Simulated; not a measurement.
All-electron atom: the berkelium ion Bk4+ in [Xe] 4f14 5d10 5f7 6s1 6p6 7s1 (not the ground configuration). Calculated with a radial shooting solver on a logarithmic mesh with Libxc functionals: non-relativistic Kohn-Sham, Tao-Mo meta-GGA, spin-unpolarised, spherical densities, point nucleus; meta-GGA in the generalised Kohn-Sham scheme; relativity is left out, which matters for an element this heavy.

Unscreened Slater integrals over Kohn-Sham orbitals (eV).

integral,value
"F0(7s,7s)",7.8130
"F0(7s,5f)",9.9246
"G3(7s,5f)",0.51600
"F0(7s,6p)",9.3797
"G1(7s,6p)",0.79864
"F0(7s,6s)",9.5045
"G0(7s,6s)",0.50684
"F0(5f,5f)",23.989
"F2(5f,5f)",12.163
"F4(5f,5f)",8.0287
"F6(5f,5f)",5.9274
"F0(5f,6p)",17.432
"F2(5f,6p)",7.1602
"G2(5f,6p)",3.7171
"G4(5f,6p)",2.9203
"F0(5f,6s)",18.626
"G3(5f,6s)",4.0600
"F0(6p,6p)",15.000
"F2(6p,6p)",8.3178
"F0(6p,6s)",15.629
"G1(6p,6s)",10.883
"F0(6s,6s)",16.375

Derived for the open shells (J is the average intra-shell exchange parameter used in DFT+U). 5f: F4/F2 = 0.660, F6/F2 = 0.487, J = (286 F2 + 195 F4 + 250 F6)/6435 = 1.014 eV.

The calculation behind this took 0.12 s (wall time) on one thread (processor not recorded).
